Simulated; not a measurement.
Input (B3LYP-D3(BJ)/def2-TZVP):

Input:
```yaml
crystal:
  periodic: [false, false, false]
  atoms:
    - {symbol: Hg, position_ang: [0.00608088, 0.00834556, -0.02079999]}
    - {symbol: I, position_ang: [-0.27176850, 2.02639553, -1.60565032]}
    - {symbol: I, position_ang: [0.26118476, -2.01970603, 1.63876272]}
basis:
  gaussian:
    orbitals: def2-TZVP
hamiltonian:
  xc: b3lyp
  dispersion: d3bj
magnetization: {spin_polarized: true, initial_magnetization: 2}
relax: {f_tol: 0.002, max_steps: 150}
```

Output:

```
WARN dft: RAYON_NUM_THREADS=1 ignored (pool sized by the plan → 1); use --threads N
Functional definition: B3LYP
integrals: 0.12 GiB planned
1389 factors; integrals over basis functions are off by at most 2.1e-4 eV
mean field: 1.28 GiB planned
mean field evaluation 1: about -20383.9974 eV, gradient 1.1e1 eV
mean field evaluation 2: about -20383.3093 eV, gradient 1.8e1 eV
mean field evaluation 4: about -20384.4056 eV, gradient 5.1e0 eV
mean field evaluation 8: about -20384.6964 eV, gradient 1.3e-1 eV
mean field evaluation 16: about -20384.6965 eV, gradient 2.5e-4 eV
mean field evaluation 32: about -20384.6965 eV, gradient 6.3e-9 eV
mean field evaluation 64: about -20384.4966 eV, gradient 1.2e0 eV
mean field -20384.69654831 eV, -749.1237809068 hartree, gradient 2.3e-10 eV, S^2 2.006203; 12 other end points of the search recorded, 0 dependent functions left out
the calculation of the forces begins
reference -20384.69676530 eV, -749.1237888809 hartree; 36, 34 occupied and 107, 109 virtual orbitals, 1389 factors
relax step   1: F+E_penalty+E_count = -20384.91743899 eV  Δ(F+E_penalty+E_count) = +0.000e0 eV  max|allowed force component| = 2.271e0 eV/Å  Δτ_max = 0.0000 Å  (482 SCF iters, accepted)
these checks for a lower state are left out or cut short: starts, cluster_reference, orbital_swaps, neighbouring_geometries, increment
integrals: 0.12 GiB planned
1389 factors; integrals over basis functions are off by at most 1.8e-4 eV
mean field: 1.27 GiB planned
mean field evaluation 96: about -20385.3043 eV, gradient 9.9e-3 eV
mean field -20385.35978654 eV, -749.1481544621 hartree, gradient 1.3e-10 eV, S^2 2.006174; 1 other end points of the search recorded, 0 dependent functions left out
the calculation of the forces begins
reference -20385.36000822 eV, -749.1481626089 hartree; 36, 34 occupied and 107, 109 virtual orbitals, 1389 factors
relax step   2: F+E_penalty+E_count = -20385.56973594 eV  Δ(F+E_penalty+E_count) = -6.523e-1 eV  max|allowed force component| = 7.640e-1 eV/Å  Δτ_max = 0.1953 Å  (251 SCF iters, accepted)
these checks for a lower state are left out or cut short: starts, cluster_reference, orbital_swaps, neighbouring_geometries, increment
integrals: 0.12 GiB planned
1389 factors; integrals over basis functions are off by at most 1.9e-4 eV
mean field: 1.27 GiB planned
mean field evaluation 128: about -20385.5378 eV, gradient 1.5e-5 eV
mean field -20385.53780040 eV, -749.1546963509 hartree, gradient 1.8e-6 eV, S^2 2.006249; 1 other end points of the search recorded, 0 dependent functions left out
the calculation of the forces begins
reference -20385.53802604 eV, -749.1547046429 hartree; 36, 34 occupied and 107, 109 virtual orbitals, 1389 factors
relax step   3: F+E_penalty+E_count = -20385.73997080 eV  Δ(F+E_penalty+E_count) = -1.702e-1 eV  max|allowed force component| = 1.595e-1 eV/Å  Δτ_max = 0.1559 Å  (155 SCF iters, accepted)
these checks for a lower state are left out or cut short: starts, cluster_reference, orbital_swaps, neighbouring_geometries, increment
integrals: 0.12 GiB planned
1389 factors; integrals over basis functions are off by at most 2.0e-4 eV
mean field: 1.27 GiB planned
mean field evaluation 160: about -20385.5519 eV, gradient 1.1e-6 eV
mean field -20385.55205442 eV, -749.1552201765 hartree, gradient 4.5e-6 eV, S^2 2.006326; 2 other end points of the search recorded, 0 dependent functions left out
the calculation of the forces begins
reference -20385.55228224 eV, -749.1552285488 hartree; 36, 34 occupied and 107, 109 virtual orbitals, 1389 factors
relax step   4: F+E_penalty+E_count = -20385.75030212 eV  Δ(F+E_penalty+E_count) = -1.033e-2 eV  max|allowed force component| = 4.663e-2 eV/Å  Δτ_max = 0.0825 Å  (271 SCF iters, accepted)
these checks for a lower state are left out or cut short: starts, cluster_reference, orbital_swaps, neighbouring_geometries, increment
integrals: 0.12 GiB planned
1389 factors; integrals over basis functions are off by at most 2.0e-4 eV
mean field: 1.27 GiB planned
mean field evaluation 192: about -20385.5099 eV, gradient 1.6e0 eV
mean field -20385.55248224 eV, -749.1552358986 hartree, gradient 3.1e-10 eV, S^2 2.006323; 0 other end points of the search recorded, 0 dependent functions left out
the calculation of the forces begins
[...]
relax step   8: F+E_penalty+E_count = -20385.75466257 eV  Δ(F+E_penalty+E_count) = -1.001e-3 eV  max|allowed force component| = 1.456e-2 eV/Å  Δτ_max = 0.0300 Å  (145 SCF iters, accepted)
these checks for a lower state are left out or cut short: starts, cluster_reference, orbital_swaps, neighbouring_geometries, increment
integrals: 0.12 GiB planned
1389 factors; integrals over basis functions are off by at most 2.4e-4 eV
mean field: 1.27 GiB planned
mean field -20385.55893444 eV, -749.1554730125 hartree, gradient 2.0e-6 eV, S^2 2.006831; 0 other end points of the search recorded, 0 dependent functions left out
the calculation of the forces begins
reference -20385.55916170 eV, -749.1554813644 hartree; 36, 34 occupied and 107, 109 virtual orbitals, 1389 factors
relax step   9: F+E_penalty+E_count = -20385.76002091 eV  Δ(F+E_penalty+E_count) = -5.358e-3 eV  max|allowed force component| = 4.790e-2 eV/Å  Δτ_max = 0.1953 Å  (85 SCF iters, accepted)
these checks for a lower state are left out or cut short: starts, cluster_reference, orbital_swaps, neighbouring_geometries, increment
integrals: 0.12 GiB planned
1389 factors; integrals over basis functions are off by at most 2.5e-4 eV
mean field: 1.27 GiB planned
mean field evaluation 288: about -20385.5636 eV, gradient 4.9e-4 eV
mean field -20385.56357746 eV, -749.1556436402 hartree, gradient 6.5e-6 eV, S^2 2.007079; 0 other end points of the search recorded, 0 dependent functions left out
the calculation of the forces begins
reference -20385.56380458 eV, -749.1556519870 hartree; 36, 34 occupied and 107, 109 virtual orbitals, 1389 factors
relax step  10: F+E_penalty+E_count = -20385.76588673 eV  Δ(F+E_penalty+E_count) = -5.866e-3 eV  max|allowed force component| = 6.679e-2 eV/Å  Δτ_max = 0.1185 Å  (81 SCF iters, accepted)
these checks for a lower state are left out or cut short: starts, cluster_reference, orbital_swaps, neighbouring_geometries, increment
integrals: 0.12 GiB planned
1389 factors; integrals over basis functions are off by at most 2.6e-4 eV
mean field: 1.27 GiB planned
mean field -20385.57336448 eV, -749.1560033069 hartree, gradient 7.8e-6 eV, S^2 2.007415; 0 other end points of the search recorded, 0 dependent functions left out
the calculation of the forces begins
reference -20385.57359148 eV, -749.1560116487 hartree; 36, 34 occupied and 107, 109 virtual orbitals, 1389 factors
relax step  11: F+E_penalty+E_count = -20385.77813067 eV  Δ(F+E_penalty+E_count) = -1.224e-2 eV  max|allowed force component| = 9.019e-2 eV/Å  Δτ_max = 0.1499 Å  (85 SCF iters, accepted)
these checks for a lower state are left out or cut short: starts, cluster_reference, orbital_swaps, neighbouring_geometries, increment
integrals: 0.12 GiB planned
1389 factors; integrals over basis functions are off by at most 2.8e-4 eV
mean field: 1.26 GiB planned
mean field evaluation 320: about -20385.5999 eV, gradient 1.3e-5 eV
mean field -20385.59987129 eV, -749.1569774139 hartree, gradient 1.4e-6 eV, S^2 2.007819; 0 other end points of the search recorded, 0 dependent functions left out
the calculation of the forces begins
reference -20385.60009726 eV, -749.1569857184 hartree; 36, 34 occupied and 107, 109 virtual orbitals, 1389 factors
relax step  12: F+E_penalty+E_count = -20385.81144289 eV  Δ(F+E_penalty+E_count) = -3.331e-2 eV  max|allowed force component| = 1.077e-1 eV/Å  Δτ_max = 0.1959 Å  (80 SCF iters, accepted)
these checks for a lower state are left out or cut short: starts, cluster_reference, orbital_swaps, neighbouring_geometries, increment
integrals: 0.12 GiB planned
1389 factors; integrals over basis functions are off by at most 2.9e-4 eV
mean field: 1.27 GiB planned
mean field -20385.63904497 eV, -749.1584170203 hartree, gradient 6.7e-6 eV, S^2 2.008058; 0 other end points of the search recorded, 0 dependent functions left out
the calculation of the forces begins
reference -20385.63926909 eV, -749.1584252563 hartree; 36, 34 occupied and 107, 109 virtual orbitals, 1389 factors
relax step  13: F+E_penalty+E_count = -20385.86050817 eV  Δ(F+E_penalty+E_count) = -4.907e-2 eV  max|allowed force component| = 1.618e-1 eV/Å  Δτ_max = 0.1907 Å  (79 SCF iters, accepted)
these checks for a lower state are left out or cut short: starts, cluster_reference, orbital_swaps, neighbouring_geometries, increment
integrals: 0.12 GiB planned
1389 factors; integrals over basis functions are off by at most 2.9e-4 eV
mean field: 1.26 GiB planned
mean field evaluation 352: about -20385.6956 eV, gradient 5.2e-6 eV
mean field -20385.69557905 eV, -749.1604946094 hartree, gradient 5.2e-6 eV, S^2 2.007985; 0 other end points of the search recorded, 0 dependent functions left out
the calculation of the forces begins
reference -20385.69580106 eV, -749.1605027682 hartree; 36, 34 occupied and 107, 109 virtual orbitals, 1389 factors
relax step  14: F+E_penalty+E_count = -20385.93226705 eV  Δ(F+E_penalty+E_count) = -7.176e-2 eV  max|allowed force component| = 1.857e-1 eV/Å  Δτ_max = 0.1958 Å  (73 SCF iters, accepted)
these checks for a lower state are left out or cut short: starts, cluster_reference, orbital_swaps, neighbouring_geometries, increment
integrals: 0.13 GiB planned
1389 factors; integrals over basis functions are off by at most 2.9e-4 eV
mean field: 1.27 GiB planned
mean field -20385.77191437 eV, -749.1632998807 hartree, gradient 5.8e-6 eV, S^2 2.007628; 0 other end points of the search recorded, 0 dependent functions left out
the calculation of the forces begins
reference -20385.77213327 eV, -749.1633079251 hartree; 36, 34 occupied and 107, 109 virtual orbitals, 1389 factors
relax step  15: F+E_penalty+E_count = -20386.02710636 eV  Δ(F+E_penalty+E_count) = -9.484e-2 eV  max|allowed force component| = 2.126e-1 eV/Å  Δτ_max = 0.1968 Å  (55 SCF iters, accepted)
these checks for a lower state are left out or cut short: starts, cluster_reference, orbital_swaps, neighbouring_geometries, increment
integrals: 0.13 GiB planned
1389 factors; integrals over basis functions are off by at most 2.8e-4 eV
mean field: 1.27 GiB planned
mean field -20385.86774789 eV, -749.1668216975 hartree, gradient 1.7e-5 eV, S^2 2.007009; 0 other end points of the search recorded, 0 dependent functions left out
the calculation of the forces begins
reference -20385.86796416 eV, -749.1668296453 hartree; 36, 34 occupied and 107, 109 virtual orbitals, 1389 factors
relax step  16: F+E_penalty+E_count = -20386.14156853 eV  Δ(F+E_penalty+E_count) = -1.145e-1 eV  max|allowed force component| = 2.272e-1 eV/Å  Δτ_max = 0.1975 Å  (47 SCF iters, accepted)
these checks for a lower state are left out or cut short: starts, cluster_reference, orbital_swaps, neighbouring_geometries, increment
integrals: 0.13 GiB planned
1389 factors; integrals over basis functions are off by at most 2.6e-4 eV
mean field: 1.27 GiB planned
mean field -20385.93992710 eV, -749.1694742345 hartree, gradient 2.9e-5 eV, S^2 2.006337; 0 other end points of the search recorded, 0 dependent functions left out
the calculation of the forces begins
reference -20385.94014143 eV, -749.1694821110 hartree; 36, 34 occupied and 107, 109 virtual orbitals, 1389 factors
relax step  17: F+E_penalty+E_count = -20386.22797617 eV  Δ(F+E_penalty+E_count) = -8.641e-2 eV  max|allowed force component| = 8.864e-2 eV/Å  Δτ_max = 0.1952 Å  (42 SCF iters, accepted)
these checks for a lower state are left out or cut short: starts, cluster_reference, orbital_swaps, neighbouring_geometries, increment
integrals: 0.13 GiB planned
1389 factors; integrals over basis functions are off by at most 2.6e-4 eV
mean field: 1.27 GiB planned
mean field evaluation 384: about -20385.8880 eV, gradient 3.2e0 eV
mean field -20385.94147537 eV, -749.1695311323 hartree, gradient 2.5e-5 eV, S^2 2.006438; 0 other end points of the search recorded, 0 dependent functions left out
the calculation of the forces begins
reference -20385.94169063 eV, -749.1695390430 hartree; 36, 34 occupied and 107, 109 virtual orbitals, 1389 factors
relax step  18: F+E_penalty+E_count = -20386.22926164 eV  Δ(F+E_penalty+E_count) = -1.285e-3 eV  max|allowed force component| = 8.267e-2 eV/Å  Δτ_max = 0.0535 Å  (45 SCF iters, accepted)
these checks for a lower state are left out or cut short: starts, cluster_reference, orbital_swaps, neighbouring_geometries, increment
integrals: 0.13 GiB planned
1389 factors; integrals over basis functions are off by at most 2.6e-4 eV
mean field: 1.27 GiB planned
mean field -20385.94231817 eV, -749.1695621047 hartree, gradient 1.5e-5 eV, S^2 2.006307; 0 other end points of the search recorded, 0 dependent functions left out
the calculation of the forces begins
reference -20385.94253271 eV, -749.1695699888 hartree; 36, 34 occupied and 107, 109 virtual orbitals, 1389 factors
relax step  19: F+E_penalty+E_count = -20386.23152249 eV  Δ(F+E_penalty+E_count) = -2.261e-3 eV  max|allowed force component| = 1.376e-2 eV/Å  Δτ_max = 0.0202 Å  (46 SCF iters, accepted)
these checks for a lower state are left out or cut short: starts, cluster_reference, orbital_swaps, neighbouring_geometries, increment
integrals: 0.13 GiB planned
1389 factors; integrals over basis functions are off by at most 2.6e-4 eV
mean field: 1.27 GiB planned
mean field -20385.94264462 eV, -749.1695741017 hartree, gradient 1.4e-5 eV, S^2 2.006323; 0 other end points of the search recorded, 0 dependent functions left out
the calculation of the forces begins
reference -20385.94285921 eV, -749.1695819874 hartree; 36, 34 occupied and 107, 109 virtual orbitals, 1389 factors
relax step  20: F+E_penalty+E_count = -20386.23159598 eV  Δ(F+E_penalty+E_count) = -7.349e-5 eV  max|allowed force component| = 8.358e-4 eV/Å  Δτ_max = 0.0052 Å  (38 SCF iters, accepted)
integrals: 0.13 GiB planned
1389 factors; integrals over basis functions are off by at most 2.6e-4 eV
mean field: 1.27 GiB planned
mean field evaluation 416: about -20385.9426 eV, gradient 1.1e-1 eV
mean field -20385.94264462 eV, -749.1695741017 hartree, gradient 1.4e-5 eV, S^2 2.006323; 7 other end points of the search recorded, 0 dependent functions left out
the calculation of the forces begins
reference -20385.94285921 eV, -749.1695819874 hartree; 36, 34 occupied and 107, 109 virtual orbitals, 1389 factors
Total energy: -20386.23181056 eV, -749.1802007538 hartree
Atom 0 at     0.778847    -0.845536    -1.166165 Å, force     0.000072     0.000274    -0.000518 eV/Å
Atom 1 at    -0.560618     1.748421    -0.480699 Å, force     0.000098     0.000040    -0.000318 eV/Å
Atom 2 at    -0.222732    -0.887850     1.659177 Å, force    -0.000169    -0.000314     0.000836 eV/Å
Dipole moment:     0.199701    -0.217830    -0.299296 e Å
```
